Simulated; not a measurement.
Intended: H4HfO4, charge +1, doublet, at the geometry of the source list (the multiplicity is a formal guess) (core potentials on Hf), PBE/def2-SV(P).

The input:
Input:
```yaml
crystal:
  periodic: [false, false, false]
  atoms:
    - {symbol: Hf, position_ang: [0.03150000, -0.21370000, -0.03530000]}
    - {symbol: O, position_ang: [1.54540000, -0.43880000, -1.10870000]}
    - {symbol: H, position_ang: [2.14800000, 0.31340000, -1.13200000]}
    - {symbol: O, position_ang: [0.44270000, 0.01220000, 1.77320000]}
    - {symbol: H, position_ang: [0.34870000, 0.93750000, 2.02920000]}
    - {symbol: O, position_ang: [-0.61720000, 1.44510000, -0.60730000]}
    - {symbol: H, position_ang: [-1.08080000, 1.38450000, -1.45360000]}
    - {symbol: O, position_ang: [-1.31010000, -1.51260000, -0.15670000]}
    - {symbol: H, position_ang: [-1.50840000, -1.92750000, 0.69120000]}
basis:
  gaussian:
    orbitals: def2-SV_P_.json
hamiltonian:
  xc: pbe
total_charge: 1
```
The basis file holds def2-SV(P) in the JSON format of the Basis Set Exchange.

The log (banner, timings and long lists left out):

```
Functional definition: PBE
1062 factors; their error is unknown
mean field evaluation 1: about -9510.1156 eV, gradient 1.3e2 eV
mean field evaluation 2: about -9339.3308 eV, gradient 2.9e2 eV
mean field evaluation 4: about -9530.5654 eV, gradient 6.6e1 eV
mean field evaluation 8: about -9537.0778 eV, gradient 2.8e1 eV
mean field evaluation 16: about -9539.5030 eV, gradient 8.9e-1 eV
mean field evaluation 32: about -9539.4473 eV, gradient 2.1e-6 eV
mean field evaluation 64: about -9538.2980 eV, gradient 8.2e0 eV
mean field evaluation 96: about -9484.3792 eV, gradient 1.0e2 eV
mean field -9539.44725193 eV, -350.5682204387 hartree, gradient 2.1e-6 eV, S^2 0.750000; 10 other end points of the search recorded, 0 dependent functions left out
reference -9539.44733718 eV, -350.5682235715 hartree; 24, 23 occupied and 65, 66 virtual orbitals, 1062 factors
Total energy: -9539.44733718 eV, -350.5682235715 hartree
```

Question: Diagnose this run.

Answer: The magnetization block was left out for an open shell. The run ends without an error, but with the result of another method (restricted open-shell): -350.56822 Eh against -350.56907 Eh for the correct input (0.533 kcal/mol). Mend: spin_polarized with the unpaired electrons.
```diff
 total_charge: 1
+magnetization: {spin_polarized: true, initial_magnetization: 1}
```
